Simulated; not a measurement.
Reactions of C₂H₆BBr (`BCCBr`).

Isolated molecules relaxed with PBE0-D4/def2-TZVP; ΔE leaves out vibrations. CBS: MP2 limit from def2 TZ/QZ plus the TZ coupled-cluster correction, frozen cores. This one scheme is used for every species. Double bonds are as drawn, so ΔE can hold a change between cis and trans. DFT in def2-TZVPP. def2 core potentials past Kr. For Br, I outer-core shells are correlated without core-valence functions, which leaves a few kJ/mol of doubt a bond. Scalar relativity is left out up to krypton. Each species was taken in one conformer, which may not be the lowest.

| reaction | MP2/CBS(def2) (kJ/mol) | ωB97M-V (kJ/mol) | ωB97X-V (kJ/mol) | CCSD/CBS(def2) (kJ/mol) |
| --- | --- | --- | --- | --- |
| `BCCBr` + `[SiH3]CS` → `BCSC[SiH3]` + `CBr` | 8 | 8 | 7 | 11 |
| `BCCBr` + `CN[SiH2]N` → `BN[SiH2]NC` + `CCBr` | -141 | -142 | -140 | -139 |
| `BCCBr` + `CCI` → `BCCI` + `CCBr` | 1 | 0 | 0 | 1 |
| `BCCBr` + H₂ → `CBr` + `BC` | -51 | -60 | -61 | -61 |
| `BCCBr` + `[SiH3]Br` → `BrC[SiH2]Br` + `BC` | -44 | -43 | -39 | -41 |
| `BCCBr` + HCl → `BCCCl` + HBr | 12 | 7 | 6 | 10 |
| `BCCBr` + `C[SiH2]F` → `BC[SiH2]F` + `CCBr` | -16 | -16 | -15 | -15 |
| `BCCBr` + `Cl[SiH]1N[SiH2]1` → `BN1[SiH2][SiH]1Cl` + `CCBr` | -116 | -115 | -114 | -114 |
| `BCCBr` + `C/N=C/O` → `BCO/C=N/C` + `CBr` | 58 | 47 | 44 | 52 |
| `BCCBr` + HI → `BCCI` + HBr | -14 | -5 | -5 | -10 |

Give the CCSD(T)/CBS values in the same order. (Estimate.)

The calculation gave: 9, -141, 1, -56, -42, 10, -15, -115, 52, -11 kJ/mol.

Largest T1 diagnostic: 0.013, for `C/N=C/O`.

Wall-clock times of runs on species here (2 to 14 atoms): PBE0-D4/def2-TZVPP single point (23 runs), 0.05 to 4 s each; wB97X-V/def2-TZVPP single point (23 runs), 0.15 to 10 s each; PBE0-D4/def2-TZVP relaxation (23 runs), 0.15 to 66 s each; PBE0-D4/def2-TZVP vibrational analysis (17 runs), 0.15 s to 2.4 min each. They ran on 2 to 4 threads of various AMD EPYC, Arm Neoverse and Intel Xeon processors (where recorded). Some hosts were shared, so the times are rough. The program was a development build.
